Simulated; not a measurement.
Reactions of `F[CH2][AlH][F]`.

Computed with an electronic-structure code on PBE0-D4/def2-TZVP structures; ΔE is electronic, products minus reactants. CCSD(T)/CBS adds triple-zeta CCSD(T) − MP2 to the extrapolated MP2 energy (def2 sets, frozen cores). This one scheme is used for every species. DFT in def2-TZVPP. For Br, Se outer-core shells are correlated without core-valence functions, which leaves a few kJ/mol of doubt a bond. Scalar relativity is left out up to krypton. One conformer a species, not always the lowest.

```tsv
reaction	MP2/CBS(def2) (kcal/mol)	ωB97M-V (kcal/mol)	PBE0-D4 (kcal/mol)	CCSD/CBS(def2) (kcal/mol)	CCSD(T)/CBS(def2) (kcal/mol)
`F[CH2][AlH][F]` + `O[SiH3]` → `F[CH2][AlH][O][SiH3]` + H–F	4.4	5.5	5.0	4.7	4.6
`F[CH2][AlH][F]` + H₂O → `[OH][AlH][CH2]F` + H–F	10.3	10.5	10.2	10.8	10.6
`F[CH2][AlH][F]` + `C[SeH]` → `C[Se][AlH][F]` + `CF`	-36.8	-33.3	-34.7	-35.1	-35.3
`F[CH2][AlH][F]` + H₂ → `F[CH2][AlH2]` + H–F	42.1	40.7	38.7	40.0	40.5
`F[CH2][AlH][F]` + CH₃SH → `CSCF` + `[F][AlH2]`	0.2	1.1	0.8	1.5	1.0
`F[CH2][AlH][F]` + HBr → `F[CH2][AlH][Br]` + H–F	3.1	5.1	2.9	4.2	4.0
`F[CH2][AlH][F]` + CH₃OH → `C[O][AlH][CH2]F` + H–F	10.4	11.2	10.8	11.2	10.8
`F[CH2][AlH][F]` + CH₃OH → `C[O][AlH][F]` + `CF`	-41.5	-39.4	-38.3	-40.5	-40.2
`F[CH2][AlH][F]` + `CCl` → `[F][AlH][CH2]CCl` + H–F	-24.1	-18.2	-19.4	-20.4	-21.2
`F[CH2][AlH][F]` + H₂S → `[F][AlH][CH2]S` + H–F	-19.6	-13.7	-15.1	-15.8	-16.5
```

Largest T1 diagnostic: 0.013, for `C[O][AlH][F]`.

Wall-clock times of runs on species here (2 to 11 atoms): PBE0-D4/def2-TZVPP single point (23 runs), 0.05 to 4.3 s each; PBE0-D4/def2-TZVP vibrational analysis (21 runs), 0.15 s to 2.7 min each. They ran on 2 to 4 threads of various AMD EPYC, Arm Neoverse and Intel Xeon processors (where recorded). Some hosts were shared, and the program was a development build.
